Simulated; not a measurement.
Reactions of C₂H₉ClN₂OSi₂, SMILES `C=C[SiH](N)O[SiH](N)Cl`.

Program: an electronic-structure code. Geometries: PBE0-D4/def2-TZVP. ΔE: electronic, gas phase. CCSD(T)/CBS adds triple-zeta CCSD(T) − MP2 to the extrapolated MP2 energy (def2 sets, frozen cores). This one scheme is used for every species. Each species was taken in one conformer, which may not be the lowest.

Order these by ΔE at CCSD(T)/CBS, lowest first. (An estimate is asked.)
A. `C=C[Si@@H](N)O[Si@H](N)Cl` + `C[SiH2]N` → `N[SiH2][SiH](N)Cl` + `C=C[SiH](N)OC`
B. `C=C[Si@@H](N)O[Si@H](N)Cl` + `CN[SiH](N)F` → `N[Si@H](F)N[Si@@H](N)Cl` + `C=C[SiH](N)OC`
C. `C=C[Si@@H](N)O[Si@H](N)Cl` + orthosilicic acid → `C=CO[Si](O)(O)O` + `N[SiH2]O[SiH](N)Cl`
D. `C=C[Si@@H](N)O[Si@H](N)Cl` + `BBO` → `N[Si@H](Cl)O[Si@@H](N)O` + `BBC=C`

D (-1.0 kcal/mol), B (+17.5 kcal/mol), C (+19.7 kcal/mol), A (+57.2 kcal/mol).

Largest T1 diagnostic: 0.013, for `BBO`.

Wall times of runs on species here: PBE0-D4/def2-TZVP vibrational analysis (6 runs), 35 s to 4.1 min each. They ran on 2 to 4 threads of various Arm Neoverse and Intel Xeon processors (where recorded). Some shared hosts; development build.
